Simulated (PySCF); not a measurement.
# Dipole response of Sg⁸⁸⁺ (seaborgium, charge +88)

[Ar], closed-shell 1S. Calculation: PySCF 2.14, in an uncontracted even-tempered set (16 s from 36 bohr⁻², ratio 2.5; 10 p from 46 bohr⁻², ratio 2.5; 4 d from 180 bohr⁻², ratio 2.7; 4 f from 270 bohr⁻², ratio 2.7); the non-relativistic Hamiltonian (point nucleus). Coupled (time-dependent) response in atomic units; α is the mean over directions.

```
method  mean α (bohr³)  C₆ (like pair)      S(−4)
   UHF       0.0003169       5.237e-06  1.126e-07
  PBE0       0.0003188       5.280e-06  1.137e-07
```

S(−4) is the Cauchy moment in α(ω) = α(0) + S(−4) ω² + …

α(iu) at UHF:

```json
{"u (hartree)": "0", "α(iu) (bohr³)": "0.0003169"}
{"u (hartree)": "7.00", "α(iu) (bohr³)": "0.0003115"}
{"u (hartree)": "14.0", "α(iu) (bohr³)": "0.0002965"}
{"u (hartree)": "28.0", "α(iu) (bohr³)": "0.0002504"}
{"u (hartree)": "42.0", "α(iu) (bohr³)": "0.0002026"}
{"u (hartree)": "56.0", "α(iu) (bohr³)": "0.0001639"}
{"u (hartree)": "70.0", "α(iu) (bohr³)": "0.0001354"}
{"u (hartree)": "105", "α(iu) (bohr³)": "9.349e-05"}
{"u (hartree)": "140", "α(iu) (bohr³)": "7.264e-05"}
{"u (hartree)": "210", "α(iu) (bohr³)": "5.237e-05"}
{"u (hartree)": "350", "α(iu) (bohr³)": "3.519e-05"}
```

A single London oscillator, α(iu) = α/(1 + u²/ω²), gives C₆ = (3/4) ω α². Matching the computed C₆ needs ω = 4 × 5.237e-06 / (3 × 0.0003169²) = 69.5 hartree.

For an ion, C₆ is the dispersion term alone; charge-induced terms of lower order in 1/R come first.

A non-relativistic calculation at this Z misses sizeable relativistic shifts. Spin-orbit coupling, which splits the p, d and f shells strongly at this Z, is absent.
